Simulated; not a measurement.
Species: Gd I. Configuration: [Xe] 4f7 5d1 6s2 (the NIST ground configuration). All-electron calculation, Dirac Kohn-Sham, LDA (Slater exchange, Perdew-Wang correlation), spin-unpolarised, spherical densities, finite nucleus; open shells fill j = l - 1/2 first; Fermi nuclear charge, rms radius 5.1569 fm. Program: a radial shooting solver on a logarithmic mesh with Libxc functionals.

Radial electron density D(r) = 4 pi r^2 rho(r):

| r (bohr) | D(r) (e/bohr) |
|---|---|
| 0.003668 | 29.54 |
| 0.004971 | 42.81 |
| 0.006791 | 58.97 |
| 0.009203 | 74.50 |
| 0.01257 | 85.40 |
| 0.01704 | 86.85 |
| 0.02328 | 80.44 |
| 0.03155 | 77.49 |
| 0.0431 | 90.20 |
| 0.05888 | 109.9 |
| 0.0798 | 108.4 |
| 0.109 | 88.11 |
| 0.1478 | 90.40 |
| 0.2019 | 98.58 |
| 0.2736 | 65.51 |
| 0.3737 | 41.80 |
| 0.5065 | 49.60 |
| 0.692 | 36.00 |
| 0.9378 | 17.59 |
| 1.281 | 11.00 |
| 1.736 | 6.059 |
| 2.372 | 2.260 |
| 3.241 | 1.068 |
| 4.392 | 0.5888 |
| 6 | 0.1853 |
| 8.132 | 0.02636 |
| 11.11 | 0.001247 |

D(r) has 4 maxima, at r = 0.0152, 0.0675, 0.188, 0.515 bohr, and minima at 0.0294, 0.124, 0.371 bohr, inside which lie 2.01, 11.19, 29.33 electrons.

Time and hardware: the calculation behind this took 0.18 s on one thread (processor not recorded).
